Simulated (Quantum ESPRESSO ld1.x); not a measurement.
Values are calculated unless marked as measured or tabulated.
Rn V, 82 electrons, occupied as [Hg] 6p2.

Level of theory: Dirac Kohn-Sham, BLYP, spin-unpolarised, spherical densities, point nucleus; open shells fill j = l - 1/2 first (ld1.x of Quantum ESPRESSO 7.5).

Energy parts (hartree):
total: -23619.02
kinetic: 28041.12
electron-nucleus: -60099.85
Hartree: 8863.95
exchange-correlation: -424.25

Orbitals (lengths in bohr, moments of r in powers of bohr):
orbital  occ.  eigenvalue (hartree)       <r^4>      <r^2>  small-component weight
1s1/2       2            -3620.0710   2.778e-07  0.0003148                1.09e-01
2s1/2       2             -659.8217  0.00003898   0.004692                2.54e-02
2p1/2       2             -634.7456  0.00002274   0.003277                2.55e-02
2p3/2       4             -533.5938  0.00003891   0.004452                2.21e-02
3s1/2       2             -162.9605    0.001397    0.03036                8.61e-03
3p1/2       2             -151.6210    0.001201    0.02747                8.56e-03
3p3/2       4             -128.7425    0.001780    0.03371                7.57e-03
3d3/2       4             -110.4002    0.001149    0.02553                7.46e-03
3d5/2       6             -105.6123    0.001290    0.02721                7.20e-03
4s1/2       2              -40.0219     0.02963     0.1435                3.03e-03
4p1/2       2              -35.0312     0.03080     0.1446                2.93e-03
4p3/2       4              -29.2788     0.04454     0.1742                2.55e-03
4d3/2       4              -21.2221     0.04927     0.1777                2.34e-03
4d5/2       6              -20.1510     0.05480     0.1875                2.25e-03
4f5/2       6               -9.6331     0.07004     0.1936                1.90e-03
4f7/2       8               -9.3742     0.07398     0.1991                1.86e-03
5s1/2       2               -8.9329      0.6207     0.6614                8.86e-04
5p1/2       2               -7.1244      0.7917     0.7388                7.96e-04
5p3/2       4               -5.9170       1.175     0.8990                6.72e-04
5d3/2       4               -3.3254       2.466      1.257                4.88e-04
5d5/2       6               -3.1605       2.794      1.337                4.61e-04
6s1/2       2               -2.2390       16.63      3.422                1.96e-04
6p1/2       2               -1.7590       26.91      4.322                1.56e-04
6p3/2       0               -1.5682       38.92      5.218                1.31e-04

The highest occupied level is 6p1/2 at -47.864 eV. For comparison, the ionisation energy in NIST's Atomic Spectra Database is 53 eV (theoretical). In exact Kohn-Sham theory the highest level is minus the ionisation energy, but local and semilocal functionals leave it too shallow, through self-interaction and a potential that decays too fast; potentials with the right tail come closer. The density falls to 0.001 e/bohr^3 at r = 3.46 bohr. Summed over all electrons, <r^2> = 41.35 bohr^2, which gives a Langevin (diamagnetic) susceptibility term of -32.7 x 10^-6 cm^3/mol.

Beside tabulated values, note that spin-unpolarised runs miss the spin-polarisation part of the exchange energy of open shells.

The run behind this took 1.8 s of wall time on one thread (processor not recorded).
